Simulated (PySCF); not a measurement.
Compound: C₂H₆SeSi.
Numbering: `[CH2:1]=[CH:2][SiH2:3][SeH:4]` (hydrogens: H5, H6 on C1; H7 on C2; H8, H9 on Si3; H10 on Se4)

Structure used (PBE0-D3(BJ)/def2-SVP), in Å, numbered top down from 1:
```
atom  x, y, z in Å
C1    -1.0528   -1.1197   -0.0193
C2    -0.8212    0.1957   -0.0822
Si3    0.8743    0.9739    0.0334
Se4    2.5344   -0.5983    0.0196
H5    -2.0648   -1.5334   -0.0885
H6    -0.2332   -1.8371    0.1068
H7    -1.6777    0.8725   -0.2106
H8     1.0644    1.9457   -1.0855
H9     1.0635    1.6961    1.3272
H10    2.2499   -0.9932   -1.3697
```

Theory: PBE0-D3(BJ)/def2-SVP geometry optimisation, gas phase (PySCF).

Masses are those of the commonest isotopes; rigid-rotor values at the optimised geometry. The values belong to one conformer with, in the numbering `[CH2:1]=[CH:2][SiH2:3][SeH:4]`, C1–C2–Si3–Se4 7°, C2–Si3–Se4–H 67°.

(1) What are A, B and C (MHz)?

(2) Classify the top.

(3) What does the inertial defect say?

(4) Give the other two planar moments, Paa and Pbb, and the rms extents of the mass along the axes.

(5) List the rotational levels J(Ka,Kc) to J = 4 (cm⁻¹).

(6) Which types of transition are allowed, and where do some lines up to J = 4 fall?

Results:

(1) Ia = 76.59, Ib = 277.39, Ic = 344.05 u·Å²; 505379 MHz·u·Å²/I gives A = 6598, B = 1822, C = 1469 MHz.

(2) An asymmetric top: κ = (2 × 1822 − 6598 − 1469)/(6598 − 1469) = -0.86.

(3) Not planar: Δ = Ic − Ia − Ib = -9.94 u·Å². For a rigid frame Δ = −2 Σ m c², so Σ m c² = 4.97 u·Å² lies off the ab plane: 4.89 from hydrogen and 0.08 from heavier atoms. The atom farthest from that plane is 1.36 Å away.

(4) Paa = Σ m a² = (Ib + Ic − Ia)/2 = 272.42 and Pbb = Σ m b² = (Ia + Ic − Ib)/2 = 71.62 u·Å². With the mass M = 137.94 u, the rms extents √(P/M) along a, b and c are 1.41, 0.72, 0.19 Å.

(5) Above 0(0,0):
J = 1: 1(0,1) 0.1098, 1(1,1) 0.2691, 1(1,0) 0.2809
J = 2: 2(0,2) 0.3287, 2(1,2) 0.4769, 2(1,1) 0.5122, 2(2,1) 0.9901, 2(2,0) 0.9908
J = 3: 3(0,3) 0.6555, 3(1,3) 0.7881, 3(1,2) 0.8587, 3(2,2) 1.3194, 3(2,1) 1.3226, 3(3,1) 2.1459, 3(3,0) 2.1459
J = 4: 4(0,4) 1.0884, 4(1,4) 1.2025, 4(1,3) 1.3200, 4(2,3) 1.7580, 4(2,2) 1.7673, 4(3,2) 2.5861, 4(3,1) 2.5863, 4(4,1) 3.7415, 4(4,0) 3.7415

(6) The dipole components are |μa| = 1.33 D, |μb| = 0.32 D, |μc| = 0.62 D. Intensities carry the squares of the components, which stand as 1.00 : 0.06 : 0.22 (a : b : c). Some lines, for components of 0.1 D or more:

| type | branch | J(Ka,Kc) | MHz | lower level (cm⁻¹) |
| --- | --- | --- | --- | --- |
| a | Q | 2(1,1) ← 2(1,2) | 1059 | 0.477 |
| c | Q | 2(1,2) ← 2(0,2) | 4442 | 0.329 |
| a | R | 2(0,2) ← 1(0,1) | 6563 | 0.110 |
| a | R | 2(1,1) ← 1(1,0) | 6935 | 0.281 |
| a | R | 3(2,2) ← 2(2,1) | 9872 | 0.990 |
| a | R | 3(1,2) ← 2(1,1) | 10390 | 0.512 |
| a | R | 4(0,4) ← 3(0,3) | 12978 | 0.655 |
| c | Q | 4(2,3) ← 4(1,3) | 13131 | 1.320 |
| a | R | 4(3,1) ← 3(3,0) | 13203 | 2.146 |
| b | Q | 3(2,2) ← 3(1,3) | 15929 | 0.788 |
| c | R | 4(1,3) ← 3(0,3) | 19923 | 0.655 |
| b | R | 2(2,1) ← 1(1,0) | 21263 | 0.281 |
| c | R | 2(2,1) ← 1(1,1) | 21616 | 0.269 |
| b | R | 2(2,0) ← 1(1,1) | 21635 | 0.269 |
| c | Q | 3(3,1) ← 3(2,1) | 24681 | 1.323 |
| c | R | 3(2,2) ← 2(1,2) | 25260 | 0.477 |
| b | R | 4(2,3) ← 3(1,2) | 26960 | 0.859 |
| c | R | 4(2,3) ← 3(1,3) | 29077 | 0.788 |
| c | Q | 4(4,1) ← 4(3,1) | 34632 | 2.586 |
| b | Q | 4(4,0) ← 4(3,1) | 34632 | 2.586 |
| c | R | 4(3,2) ← 3(2,2) | 37974 | 1.319 |
| c | R | 4(4,0) ← 3(3,0) | 47835 | 2.146 |

Not checked by PBE0-D3(BJ)/def2-SVP frequencies. Zero-point vibration and centrifugal distortion are left out.

Run time: the PBE0-D3(BJ)/def2-SVP geometry optimisation behind this (10 atoms in its input) needed 26 s on one thread (processor not recorded).
